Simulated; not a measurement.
Results of a calculation; reference values are marked as such.
Bi2+, configuration [Hg] 5f1 (not the ground configuration).

Level of theory: Dirac Kohn-Sham, LDA (Slater exchange, Perdew-Wang correlation), spin-unpolarised, spherical densities, finite nucleus; open shells fill j = l - 1/2 first; Fermi nuclear charge, rms radius 5.5211 fm (a radial shooting solver on a logarithmic mesh with Libxc functionals).

Energy parts (Ry):
total: -43123.8447
kinetic: 50354.3970
electron-nucleus: -109170.4432
Hartree: 16464.6595
exchange-correlation: -772.4579

Orbitals (lengths in bohr, moments of r in powers of bohr; r(max) is where P^2 peaks; r(90%) holds 90 % of the orbital's charge):
| orbital | occ. | eigenvalue (Ry) | <r^4> | <r^2> | r(max) | r(90%) |
|---|---|---|---|---|---|---|
| 1s1/2 | 2 | -6644.500 | 3.340e-07 | 0.0003469 | 0.009669 | 0.0290 |
| 2s1/2 | 2 | -1194.297 | 0.00004760 | 0.005196 | 0.05647 | 0.103 |
| 2p1/2 | 2 | -1148.462 | 0.00002793 | 0.003646 | 0.04119 | 0.0903 |
| 2p3/2 | 4 | -978.1672 | 0.00004568 | 0.004825 | 0.04903 | 0.102 |
| 3s1/2 | 2 | -289.4351 | 0.001716 | 0.03366 | 0.1589 | 0.252 |
| 3p1/2 | 2 | -268.5332 | 0.001480 | 0.03052 | 0.1478 | 0.244 |
| 3p3/2 | 4 | -230.4130 | 0.002125 | 0.03684 | 0.1637 | 0.267 |
| 3d3/2 | 4 | -195.8067 | 0.001387 | 0.02803 | 0.1268 | 0.240 |
| 3d5/2 | 6 | -187.7169 | 0.001544 | 0.02974 | 0.1312 | 0.247 |
| 4s1/2 | 2 | -67.58753 | 0.03731 | 0.1608 | 0.3566 | 0.541 |
| 4p1/2 | 2 | -58.47491 | 0.03912 | 0.1627 | 0.3537 | 0.549 |
| 4p3/2 | 4 | -49.06124 | 0.05527 | 0.1937 | 0.3858 | 0.598 |
| 4d3/2 | 4 | -34.14956 | 0.06301 | 0.2002 | 0.3763 | 0.620 |
| 4d5/2 | 6 | -32.39185 | 0.06976 | 0.2108 | 0.3860 | 0.636 |
| 5s1/2 | 2 | -13.14671 | 0.8585 | 0.7736 | 0.7710 | 1.18 |
| 4f5/2 | 6 | -13.01682 | 0.1013 | 0.2291 | 0.3393 | 0.693 |
| 4f7/2 | 8 | -12.61283 | 0.1070 | 0.2355 | 0.3438 | 0.703 |
| 5p1/2 | 2 | -9.96909 | 1.142 | 0.8805 | 0.8057 | 1.27 |
| 5p3/2 | 4 | -8.13683 | 1.693 | 1.069 | 0.8825 | 1.40 |
| 5d3/2 | 4 | -3.68731 | 4.501 | 1.656 | 1.015 | 1.80 |
| 5d5/2 | 6 | -3.46170 | 5.172 | 1.772 | 1.046 | 1.86 |
| 6s1/2 | 2 | -2.50150 | 31.34 | 4.629 | 1.820 | 2.92 |
| 6p1/2 | 0 | -1.78068 | 59.27 | 6.283 | 2.074 | 3.43 |
| 6p3/2 | 0 | -1.56019 | 87.71 | 7.662 | 2.297 | 3.78 |
| 7s1/2 | 0 | -0.86244 | 776.8 | 23.67 | 4.334 | 6.50 |
| 5f5/2 | 1 | -0.48320 | 1129 | 25.72 | 4.058 | 7.30 |
| 5f7/2 | 0 | -0.48191 | 1148 | 25.99 | 4.087 | 7.33 |

The highest occupied level is 5f5/2 at -6.574 eV. The configuration is held as typed, so some empty levels lie below it. The electron density at the nucleus is 2.957e+06 e/bohr^3. Summed over all electrons, <r^2> = 67.17 bohr^2, which gives a Langevin (diamagnetic) susceptibility term of -53.2 x 10^-6 cm^3/mol.

The calculation behind this took 0.25 s on one thread of Arm Neoverse N1. The host was shared with other jobs, which can slow a run.
